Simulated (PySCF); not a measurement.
Match the calculated data to a structure.

All candidates are C7H7FO2.

| technique | computed result |
| --- | --- |
| 13C NMR | chemical shifts (computed TMS as zero) by class: 154.8 (1 C), 148.2 (1 C), 131.8 (1 C), 125.6 (1 C), 125.2 (1 C), 118.7 (1 C), 31.8 (1 C) ppm [GIAO PBE0/pcSseg-1] |
| NMR, other nuclei | isotropic shieldings of nuclei other than C and H, by class: 79 (1 O), 274 (1 O), 320 (1 F) ppm [GIAO PBE0/pcSseg-1] |
| Rotational structure | rotational constants A, B, C: 2.794, 0.807, 0.675 GHz [GFN2-xTB] |
| Dipole | 0.68 D [PBE0/pcSseg-1] |
| 1H NMR | chemical shifts (computed TMS as zero) by class: 6.70 (1 H), 6.27 (1 H), 5.37 (1 H), 5.18 (1 H), 3.45 (1 H), 3.30 (2 H) ppm [GIAO PBE0/pcSseg-1] |

Electronic properties: PySCF, gas phase, density fitting. Levels stand in brackets. Isolated species at its GFN2-xTB geometry (one conformer only). NMR values are class means; diastereotopic atoms form classes of their own.

Task: Which candidate is it?
A. `Cc1cc(C)c(C(=O)F)o1`
B. `C=CCc1coc(F)c1O`
C. `C#CC1=COCC[C@H](F)O1`
D. `C=C[C@@H]1OC(=O)C(C)=C1F`

Result: B. It is `C=CCc1coc(F)c1O`. Numbering: `[CH2:1]=[CH:2][CH2:3][c:4]1[cH:5][o:6][c:7]([F:8])[c:9]1[OH:10]`. Its formula, C7H7FO2, gives 4 degrees of unsaturation: 1 ring and 3 π bonds in the structure found (Kekulé form). 7 carbons fall into 7 classes; from least to most shielded: aromatic C–F carbon [C7] (154.8 ppm), alkene CH carbon [C2] (148.2 ppm), aromatic CH next to a ring oxygen [C5] (131.8 ppm), substituted aromatic carbon [C4] (125.6 ppm), aromatic carbon bearing oxygen [C9] (125.2 ppm), terminal =CH2 carbon [C1] (118.7 ppm), benzylic-type carbon [C3] (31.8 ppm). Hydrogen classes from least to most shielded: 1 H on an aromatic CH next to a ring oxygen, C5 (6.70 ppm), 1 H on an alkene CH carbon, C2 (6.27 ppm), 1 H on a terminal =CH2 carbon, C1 (5.37 ppm), 1 H on a terminal =CH2 carbon, C1 (5.18 ppm), 1 H on a phenol-type oxygen, O10 (3.45 ppm), 2 H on a benzylic-type carbon, C3 (3.30 ppm, a mean of values up to 0.5 ppm apart in this geometry). The other shieldings belong to: 79 ppm, furan-type oxygen [O6]; 274 ppm, phenol-type oxygen [O10]; 320 ppm, aryl fluorine [F8]. The optimised geometry has point group C1 and is an asymmetric top.

The others, at the same levels:
- `C=C[C@@H]1OC(=O)C(C)=C1F` fails: its computed 13C shifts are 185.8 (1 C), 174.4 (1 C), 143.3 (1 C), 128.6 (1 C), 113.9 (1 C), 82.9 (1 C), 9.1 (1 C) ppm, 1H shifts are 5.82 (1 H), 5.82 (1 H), 5.74 (1 H), 5.08 (1 H), 1.97 (3 H) ppm and rotational constant A is 2.112 GHz (against 2.794 GHz).
- `Cc1cc(C)c(C(=O)F)o1` fails: its computed 13C shifts are 164.9 (1 C), 157.0 (1 C), 151.5 (1 C), 140.9 (1 C), 120.2 (1 C), 16.8 (1 C), 15.2 (1 C) ppm, 1H shifts are 6.37 (1 H), 2.59 (3 H), 2.47 (3 H) ppm and rotational constant A is 2.109 GHz (against 2.794 GHz).
- `C#CC1=COCC[C@H](F)O1` fails: its computed 13C shifts are 148.7 (1 C), 125.2 (1 C), 117.1 (1 C), 88.5 (1 C), 83.0 (1 C), 66.4 (1 C), 40.6 (1 C) ppm, 1H shifts are 6.43 (1 H), 5.96 (1 H), 4.67 (1 H), 4.13 (1 H), 2.73 (1 H), 2.56 (1 H), 2.33 (1 H) ppm and rotational constant A is 1.922 GHz (against 2.794 GHz).

Each candidate is one conformer, not necessarily the lowest. Dipoles, sizes and rotational constants follow the conformer. The torsions of the flexible species, by atom-mapped SMILES:
- `[CH2:1]=[CH:2][CH2:3][c:4]1[cH:5][o:6][c:7]([F:8])[c:9]1[OH:10]`: C1–C2–C3–C4 -119°, C2–C3–C4–C5 80°, H–O10–C9–C7 1°
- `[CH2:1]=[CH:2][C@@H:3]1[O:4][C:5](=[O:6])[C:7]([CH3:8])=[C:9]1[F:10]`: C1–C2–C3–O4 -137°
- `[CH3:1][c:2]1[cH:3][c:4]([CH3:5])[c:6]([C:7](=[O:8])[F:9])[o:10]1`: C4–C6–C7–O8 0°

The conformers of `C#CC1=COCC[C@H](F)O1` aren't listed.

Cost: 4 timed runs behind this (PBE0/pcSseg-1 NMR shielding; inputs of 17 atoms) took 33 to 85 s of wall time each, on one thread of Arm Neoverse N1 or Intel Xeon Platinum 8581C (where recorded). Some hosts were shared with other jobs.
